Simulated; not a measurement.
One reagent, a row of partners

Four-centre ligand exchange: H₂ meets different compounds of Al. Each row is one chosen step, not always the lowest open to these reactants.

Gas-phase electronic energies, without zero-point energy, by CCSD(T) at an estimated basis limit (MP2 extrapolated from triple and quadruple zeta, plus CCSD(T) − MP2 in triple zeta); the program, def2-TZVPP and QZVPP, frozen cores, on PBE0-D4/def2-TZVP structures. Extrapolation: Hartree–Fock as exp(−7.88 √X), correlation as X^−2.97. All energies, in kcal/mol, count from the separated reactants, without counterpoise correction; the start and end structures are the complexes reached by relaxing down from the saddle, and deeper ones may exist. Brackets give SMILES, or, where every atom is bracketed, only which atoms are joined. Steps whose reference was doubtful or whose search ended elsewhere are left out.

| reactants | products | broken | formed | start structure | saddle | end structure |
| --- | --- | --- | --- | --- | --- | --- |
| CH₆AlNO ([CH3][Al]([NH2])[OH]) + H₂ | CH₅AlO ([CH3][AlH][OH]) + NH₃, still joined by a dative Al–N bond | Al–N, H–H | Al–H, H–N | -0.83 | 22.76 | -8.78 |
| C₂H₈AlN ([CH3][Al]([CH3])[NH2]) + H₂ | CH₆AlN ([CH3][AlH][NH2]) + CH₄ | Al–C, H–H | Al–H, C–H | -0.84 | 33.55 | -7.50 |
| AlH₃O₃ ([OH][Al]([OH])[OH]) + H₂ | AlH₃O₂ ([OH][AlH][OH]) + H₂O, still joined by a dative Al–O bond | Al–O, H–H | Al–H, H–O | -1.57 | 24.34 | 5.44 |
| AlF₃ ([F][Al]([F])[F]) + H₂ | AlHF₂ ([F][AlH][F]) + HF, still joined by a dative Al–F bond | Al–F, H–H | Al–H, F–H | -4.84 | 30.36 | 23.99 |
| AlBrCl₂ ([Cl][Al]([Cl])[Br]) + H₂ | AlHCl₂ ([Cl][AlH][Cl]) + HBr, still joined by a dative Al–Br bond | Al–Br, H–H | Al–H, Br–H | -2.20 | 33.24 | 24.55 |
| AlCl₂F ([F][Al]([Cl])[Cl]) + H₂ | AlHCl₂ ([Cl][AlH][Cl]) + HF, still joined by a dative Al–F bond | Al–F, H–H | Al–H, F–H | -3.22 | ? | 26.22 |

Q: What is the height of the saddle for AlCl₂F ([F][Al]([Cl])[Cl]) + H₂? (An estimate is asked for; the value comes from the calculation.)

A: By the calculation: 32.10 kcal/mol relative to the separated reactants, between the members at 30.36 and 33.24; above its start structure the barrier is 32.10 − (-3.22) ≈ 35.31 kcal/mol.

No T1 diagnostic of these runs exceeds 0.013. The filled d shells of Br are correlated in sets not built for that, so values that involve them are less sure.

For scale, one of the runs: CCSD(T)/def2-TZVPP, 275 basis functions, launched by `dft run in.yaml --threads 4 --pin off --events-out ev --progress --plain --max-ram 9574MiB`. The run took 3.3 min on 4 CPU threads of an Intel Xeon (shared host), with 7.4 GiB of host memory at its peak.
